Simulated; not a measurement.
Reactions of `F[SiH2]P[SiH3]`.

Computed with an electronic-structure code on PBE0-D4/def2-TZVP structures; ΔE is electronic, products minus reactants. CBS: MP2 limit from def2 TZ/QZ plus the TZ coupled-cluster correction, frozen cores. This one scheme is used for every species. Functionals use def2-TZVPP. def2 core potentials past Kr. For Ga, Sb outer-core shells are correlated without core-valence functions, which leaves a few kJ/mol of doubt a bond. Scalar relativity is left out up to krypton. One conformer a species, not always the lowest.

| reaction | r2SCAN-D4 (kJ/mol) | CCSD/CBS(def2) (kJ/mol) | CCSD(T)/CBS(def2) (kJ/mol) |
| --- | --- | --- | --- |
| `F[SiH2]P[SiH3]` + `[BH2][GaH][CH3]` → `[BH2][GaH][CH2][SiH2]F` + `[SiH3]P` | 1 | 4 | 2 |
| `F[SiH2]P[SiH3]` + `CN[SiH3]` → `CN([SiH3])[SiH2]F` + `[SiH3]P` | -49 | -57 | -56 |
| `F[SiH2]P[SiH3]` + H₂O → `O[SiH3]` + `F[SiH2]P` | -54 | -58 | -53 |
| `F[SiH2]P[SiH3]` + `[OH][Ga]([Cl])[Cl]` → `[SiH3][O][Ga]([Cl])[Cl]` + `F[SiH2]P` | -63 | -74 | -69 |
| `F[SiH2]P[SiH3]` + `BN[SiH2]C` → `BN([SiH3])[SiH2]C` + `F[SiH2]P` | -8 | -16 | -15 |
| `F[SiH2]P[SiH3]` + `OCF` → `FCO[SiH2]F` + `[SiH3]P` | -74 | -81 | -77 |
| `F[SiH2]P[SiH3]` + `COB(O)O` → `COB(O)O[SiH3]` + `F[SiH2]P` | -44 | -52 | -48 |
| `F[SiH2]P[SiH3]` + `[CH3][SbH2]` → `[CH3][SbH][SiH3]` + `F[SiH2]P` | -4 | -8 | -8 |
| `F[SiH2]P[SiH3]` + `CC(O)F` → `CC(O)(F)[SiH2]F` + `[SiH3]P` | 57 | 56 | 56 |
| `F[SiH2]P[SiH3]` + CH₃OH → `CO[SiH2]F` + `[SiH3]P` | -85 | -91 | -88 |

Largest T1 diagnostic: 0.013, for `[SiH3]P`.

Wall times of runs on species here (3 to 15 atoms): PBE0-D4/def2-TZVPP single point (23 runs), 0.2 to 10 s each on 2 to 4 threads, plus one NVIDIA H100 GPU for 2 of the runs; PBE0-D4/def2-TZVP vibrational analysis (19 runs), 0.8 s to 3.9 min each on 2 to 4 threads, plus one NVIDIA H100 GPU for one of the runs. They ran on various AMD EPYC, Arm Neoverse and Intel Xeon processors (where recorded). Some hosts and some GPUs were shared, so the times are rough. The program was a development build.
